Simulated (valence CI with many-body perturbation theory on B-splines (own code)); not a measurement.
# At LIV: electric-dipole lines

Method: valence CI with perturbative core correlation (CI+MBPT): four valence electrons over a frozen Dirac-Fock core [Ar] 3d10, radial functions for each j: 11 s, 11 p, 10 d, 8 f, 5 g, 2 h, with the one-electron correlation potential Σ1 (screened to all orders), the two-electron term Σ2, the three-electron term Σ3, Breit, model QED; selected single and double excitations, second order for the rest, scaled by the run's own slope (own B-spline code, finite nucleus).

No measured spectrum was set against this ion. As an estimate, large intervals hold to a few tenths of a per cent, small ones and those within an open d or f shell to about a per cent. Among the levels kept, up to 420 cm⁻¹ of a level comes from second order outside the variational space, and about a tenth of that is noise between levels of different J, which matters for small intervals.

Lines 101 to 150 of 576 in falling wavelength, among levels below 1028.3 eV, chosen from the strongest by gf and those to the six lowest levels. Wavelengths and rates use the calculated energies. Electric multipoles are in the length gauge, E1 and E2 with the static RPA response of the core. Weak lines are less certain than strong ones. Lines between different terms over intervals too small for the method are left out, as are lines whose strength nearly cancels. Where a level lies close to another of its J and parity, the split of strength between their lines is uncertain. The highest levels of a list are the least certain.

Levels are named by their leading jj configuration (3d3/2^4 stands for four electrons in 3d with j = 3/2), which in mixed levels can hold well under half, so a name can repeat and another be missing. Letters in brackets count levels of one name in rising energy.

```tsv
λ vac (nm)	Upper	Lower	A (s⁻¹)	S (a.u.) with core polarisation	S without
5.463	(4s 4p1/2 4p3/2 4f7/2) J=2 [c]	(4s 4p1/2 4p3/2 4d5/2) J=1 [c]	1.31e+11	5.27e-02	5.51e-02
5.463	(4s 4p1/2 4p3/2 4f5/2) J=3 [b]	(4s 4p1/2 4p3/2 4d5/2) J=2 [a]	5.16e+10	2.90e-02	3.03e-02
5.448	(4s 4p1/2^2 4f7/2) J=4	(4s 4p1/2^2 4d5/2) J=3	2.43e+11	1.75e-01	1.82e-01
5.447	(4s 4p1/2 4d3/2 4d5/2) J=3 [b]	(4s 4p1/2 4p3/2 4d3/2) J=3 [c]	7.77e+10	4.34e-02	4.55e-02
5.444	(4s^2 4p3/2 4f7/2) J=4	(4s^2 4p3/2 4d5/2) J=4	5.65e+10	4.05e-02	4.23e-02
5.436	(4s 4p1/2 4p3/2 4d5/2) J=2 [b]	(4s 4p1/2 4p3/2^2) J=2 [b]	1.32e+11	5.22e-02	5.47e-02
5.418	(4s^2 4p3/2 4f7/2) J=3	(4s^2 4p3/2 4d5/2) J=2	2.69e+11	1.48e-01	1.54e-01
5.418	(4s 4p1/2 4p3/2 4f7/2) J=4 [d]	(4s 4p1/2 4p3/2 4d5/2) J=3 [c]	1.24e+11	8.76e-02	9.15e-02
5.412	(4s 4p1/2 4p3/2 4f7/2) J=2 [b]	(4s 4p1/2 4p3/2 4d5/2) J=2 [b]	2.18e+11	8.53e-02	8.93e-02
5.406	(4s 4p1/2 4p3/2 4f5/2) J=3 [d]	(4s 4p1/2 4p3/2 4d5/2) J=3 [c]	5.00e+10	2.73e-02	2.86e-02
5.347	(4s 4p1/2 4d5/2^2) J=3	(4s 4p1/2 4p3/2 4d5/2) J=2 [c]	3.57e+11	1.88e-01	1.97e-01
5.337	(4s 4p1/2 4p3/2 4f7/2) J=2 [a]	(4s 4p1/2 4p3/2 4d5/2) J=2 [a]	1.50e+11	5.64e-02	5.91e-02
5.332	(4s 4p1/2 4p3/2 4f7/2) J=4 [c]	(4s 4p1/2 4p3/2 4d5/2) J=4 [b]	3.95e+10	2.66e-02	2.79e-02
5.327	(4s 4p1/2 4d5/2^2) J=1	(4s 4p1/2 4p3/2 4d5/2) J=2 [d]	1.23e+11	2.75e-02	2.89e-02
5.321	(4s 4p1/2 4p3/2 4f5/2) J=4 [d]	(4s 4p1/2 4p3/2 4d5/2) J=3 [a]	6.92e+10	4.63e-02	4.84e-02
5.314	(4s 4p1/2 4d5/2^2) J=2 [b]	(4s 4p1/2 4p3/2 4d5/2) J=3 [d]	1.05e+11	3.88e-02	4.06e-02
5.302	(4s 4p1/2 4p3/2 4f7/2) J=6	(4s 4p1/2 4p3/2 4d5/2) J=5	3.05e+11	2.92e-01	3.04e-01
5.297	(4s 4p1/2 4p3/2 4f7/2) J=5 [c]	(4s 4p1/2 4p3/2 4d5/2) J=4 [b]	2.79e+11	2.25e-01	2.35e-01
5.297	(4s 4p1/2 4d5/2^2) J=4 [a]	(4s 4p1/2 4p3/2 4d5/2) J=3 [c]	4.26e+11	2.81e-01	2.94e-01
5.294	(4s 4p1/2 4p3/2 4f7/2) J=2 [c]	(4s 4p1/2 4p3/2 4d5/2) J=1 [b]	2.69e+11	9.85e-02	1.03e-01
5.293	(4s 4p1/2 4p3/2 4f7/2) J=1	(4s 4p1/2 4p3/2 4d5/2) J=1 [a]	1.26e+11	2.77e-02	2.90e-02
5.290	(4s 4p1/2 4p3/2 4f7/2) J=4 [a]	(4s 4p1/2 4p3/2 4d5/2) J=4 [a]	8.65e+10	5.69e-02	5.95e-02
5.277	(4s 4p1/2 4d5/2^2) J=2 [b]	(4s 4p1/2 4p3/2 4d5/2) J=2 [c]	2.66e+11	9.64e-02	1.01e-01
5.276	(4s^2 4p3/2 4f7/2) J=5	(4s^2 4p3/2 4d5/2) J=4	4.02e+11	3.21e-01	3.35e-01
5.274	(4s 4p1/2 4d5/2^2) J=4 [b]	(4s 4p1/2 4p3/2 4d5/2) J=3 [d]	8.63e+11	5.62e-01	5.89e-01
5.270	(4s 4p1/2 4p3/2 4f7/2) J=5 [a]	(4s 4p1/2 4p3/2 4d5/2) J=4 [a]	3.13e+11	2.49e-01	2.60e-01
5.261	(4p1/2^2 4p3/2 4d5/2) J=2	(4p1/2^2 4p3/2^2) J=2	2.39e+11	8.60e-02	9.01e-02
5.254	(4s 4p3/2^2 4d5/2) J=1 [a]	(4s 4p3/2^3) J=2	2.74e+11	5.89e-02	6.18e-02
5.249	(4s 4p1/2 4p3/2 4f7/2) J=5 [b]	(4s 4p1/2 4p3/2 4d5/2) J=5	1.79e+11	1.41e-01	1.48e-01
5.245	(4s 4p1/2 4p3/2 4d5/2) J=1 [a]	(4s 4p1/2 4p3/2^2) J=0	1.32e+11	2.82e-02	2.95e-02
5.244	(4s 4p1/2 4d5/2^2) J=2 [b]	(4s 4p1/2 4p3/2 4d5/2) J=1 [c]	2.16e+11	7.69e-02	8.05e-02
5.243	(4s 4p1/2^2 4d5/2) J=2	(4s 4p1/2^2 4p3/2) J=1	3.54e+11	1.26e-01	1.32e-01
5.243	(4s 4p1/2 4d5/2^2) J=2 [a]	(4s 4p1/2 4p3/2 4d5/2) J=1 [a]	2.35e+11	8.37e-02	8.76e-02
5.242	(4s^2 4d3/2 4d5/2) J=3	(4s^2 4p3/2 4d3/2) J=3	1.09e+11	5.44e-02	5.70e-02
5.238	(4s^2 4d5/2^2) J=2	(4s^2 4p3/2 4d5/2) J=1	5.18e+11	1.84e-01	1.92e-01
5.235	(4s 4p1/2 4d3/2 4d5/2) J=3 [b]	(4s 4p1/2 4p3/2 4d3/2) J=2 [b]	1.32e+11	6.56e-02	6.88e-02
5.235	(4s^2 4p3/2 4f5/2) J=4	(4s^2 4p3/2 4d5/2) J=4	1.15e+11	7.33e-02	7.69e-02
5.234	(4s 4p1/2 4d5/2^2) J=5	(4s 4p1/2 4p3/2 4d5/2) J=4 [c]	5.55e+11	4.32e-01	4.53e-01
5.231	(4s^2 4p3/2 4f7/2) J=2	(4s^2 4p3/2 4d5/2) J=2	3.43e+11	1.21e-01	1.27e-01
5.230	(4s 4p3/2^2 4d5/2) J=3 [a]	(4s 4p3/2^3) J=2	5.26e+10	2.60e-02	2.72e-02
5.224	(4s 4p1/2 4p3/2 4f7/2) J=3 [d]	(4s 4p1/2 4p3/2 4d5/2) J=2 [b]	1.30e+11	6.42e-02	6.72e-02
5.219	(4s 4p1/2 4d5/2^2) J=1	(4s 4p1/2 4p3/2 4d5/2) J=0	3.01e+11	6.33e-02	6.64e-02
5.218	(4s 4p1/2 4p3/2 4d5/2) J=3 [a]	(4s 4p1/2 4p3/2^2) J=3	1.06e+11	5.19e-02	5.44e-02
5.214	(4s 4p1/2 4p3/2 4f7/2) J=4 [d]	(4s 4p1/2 4p3/2 4d5/2) J=3 [b]	2.80e+11	1.77e-01	1.85e-01
5.206	(4s 4p1/2 4d3/2 4d5/2) J=2 [b]	(4s 4p1/2 4p3/2 4d3/2) J=2 [b]	1.30e+11	4.52e-02	4.74e-02
5.203	(4s^2 4d3/2 4d5/2) J=4	(4s^2 4p3/2 4d3/2) J=3	9.40e+10	5.88e-02	6.19e-02
5.201	(4s 4p1/2 4p3/2 4f5/2) J=2 [b]	(4s 4p1/2 4p3/2 4d3/2) J=1 [d]	8.77e+10	3.05e-02	3.19e-02
5.199	(4s 4p1/2 4d5/2^2) J=1	(4s 4p1/2 4p3/2 4d5/2) J=1 [c]	4.53e+11	9.43e-02	9.89e-02
5.196	(4s^2 4p3/2 4d5/2) J=2	(4s^2 4p3/2^2) J=2	3.11e+11	1.08e-01	1.13e-01
5.192	(4s^2 4d3/2 4d5/2) J=3	(4s^2 4p3/2 4d3/2) J=2	1.25e+11	6.06e-02	6.36e-02
```

Cost: a run of the calculation behind this took 2.8 min (wall time) on one thread of Arm Neoverse V1. The host was shared, so the time is rough.
